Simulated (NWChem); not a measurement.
|  | SMILES | formula | geometry optimised at |
|---|---|---|---|
| A | O[SiH2]F | SiH3OF | B3LYP/6-31G* (spherical d) |
| B | F[Si](F)(F)I | SiIF3 | PBE0/def2-SVP |
| C | [OH][GeH2][Cl] | GeH3OCl | PBE0/def2-SVP |
| D | [AgH]<-[OH2] | AgH3O | PBE-D3(BJ)/def2-SVP |

Task: Rank by lowest singlet excitation energy, lowest first, as NWChem gives it at LDA (Slater exchange, VWN5)/def2-SVP, TDA; def2 core potentials past Kr. Flexible species stand in one conformer each, which need not be the lowest.

Result: D (4.08 eV), B (5.88 eV), C (6.66 eV), A (7.72 eV)
